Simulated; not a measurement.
Pm V, configuration [Kr] 4d10 4f4 5s1 5p6 (not the ground configuration). Method: scalar-relativistic Kohn-Sham, r2SCAN, spin-polarised, spherical densities, finite nucleus; open shells are filled with parallel spins first (spin-orbit coupling, left out, can overturn this in heavy ions); meta-GGA in the generalised Kohn-Sham scheme; Fermi nuclear charge, rms radius 4.962 fm; computed with a radial shooting solver on a logarithmic mesh with Libxc functionals.

Unscreened Slater integrals over Kohn-Sham orbitals (eV). They are taken over the spin-up orbitals.

integral,value
"F0(4f,4f)",27.973
"F2(4f,4f)",13.311
"F4(4f,4f)",8.3518
"F6(4f,4f)",6.0081
"F0(4f,5p)",18.682
"F2(4f,5p)",6.8272
"G2(4f,5p)",3.6011
"G4(4f,5p)",2.8120
"F0(4f,5s)",20.447
"G3(4f,5s)",4.0585
"F0(4f,4d)",31.247
"F2(4f,4d)",14.984
"F4(4f,4d)",9.5615
"G1(4f,4d)",17.703
"G3(4f,4d)",11.089
"G5(4f,4d)",7.8337
"F0(5p,5p)",15.786
"F2(5p,5p)",8.5976
"F0(5p,5s)",16.656
"G1(5p,5s)",11.297
"F0(5p,4d)",19.568
"F2(5p,4d)",5.7714
"G1(5p,4d)",1.6513
"G3(5p,4d)",1.6171
"F0(5s,5s)",17.746
"F0(5s,4d)",21.607
"G2(5s,4d)",2.3850
"F0(4d,4d)",35.785
"F2(4d,4d)",18.238
"F4(4d,4d)",12.209

Derived for the open shells (J is the average intra-shell exchange parameter used in DFT+U). 4f: F4/F2 = 0.627, F6/F2 = 0.451, J = (286 F2 + 195 F4 + 250 F6)/6435 = 1.078 eV.

Cost: the calculation behind this needed 0.28 s (wall time) on one thread (processor not recorded).
